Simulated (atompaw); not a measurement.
## Scattering properties, PAW (atompaw) potential for polonium (Po)

| Item | Value |
| --- | --- |
| Element | Po (Z = 84) |
| Generator | atompaw 4.2.0.5 |
| Type | PAW |
| Functional | PBE |
| Relativity | scalar-relativistic |
| Frozen core | [Xe] 4f14 |
| Valence charge | 16 |
| Reference configuration | 5d10 6s2 6p4 |
| Partial waves | 6s (bound): rc 2.00 bohr; 6s channel at -0.85 Ry: rc 2.00 bohr; 6p (bound): rc 2.00 bohr; 6p channel at 0.15 Ry: rc 2.00 bohr; 5d (bound): rc 2.00 bohr; 5d channel at 1.75 Ry: rc 1.40 bohr |
| Local potential | bessel scheme, radius 1.74 bohr |
| Core correction | smooth core density matched at 1.88 bohr |
| Augmentation charge | gaussian compensation charge, radius 1.58 bohr; PAW radius 2.00 bohr; waves and projectors: custom polynom vanderbiltortho |

The phase is arctan(r·u′/u) with u = r·R(r), unwrapped; energies in Ry, scanned from -4 to 5 Ry. A pole is an energy at which the radial function vanishes at the test radius. The pseudo phase is shifted by a multiple of π to meet the all-electron one at the reference energy, and phase errors are pseudo minus all-electron; the curves can meet again beyond the range given. Levels narrower than the energy grid can be missing from the lists of poles. n/a: not evaluated, since a narrow level or a reset projector energy made the automatic matching unsafe.

```tsv
channel	radius (bohr)	reference energy (Ry)	poles, all-electron	poles, pseudo	unbroken range about the reference energy with phases within 0.05 rad	phase error 1 Ry above the reference energy (rad)
s	2.00	-1.24	2.48	0.87, 2.54	below 0.8	-0.000
p	2.00	-0.41	none	none	n/a	n/a
d	2.00	-2.44	-1.94	-1.94	the whole range	+0.000
```

Note: ghost state, extra bound levels that the all-electron valence spectrum of the same l lacks: p at -31.8 eV. A true bound ghost makes a file unfit for plane-wave use.

Phases in the d channel:

```csv
E (Ry),all-electron,pseudo
-4.00,1.213,1.214
-3.52,1.108,1.109
-3.04,0.740,0.741
-2.56,-0.998,-0.998
-2.08,-1.520,-1.520
-1.60,-1.651,-1.651
-1.12,-1.719,-1.718
-0.64,-1.767,-1.767
-0.16,-1.811,-1.810
0.32,-1.856,-1.856
0.80,-1.908,-1.908
1.28,-1.974,-1.974
1.76,-2.067,-2.067
2.24,-2.206,-2.205
2.72,-2.437,-2.436
3.20,-2.837,-2.831
3.68,-3.398,-3.387
4.16,-3.873,-3.860
4.64,-4.156,-4.145
```

The phases are scanned on a grid, which can step over a narrow ghost, so a range of agreement may be shorter than given.

Run time: the atompaw run behind this took 6.5 s of wall time on one thread (processor not recorded).
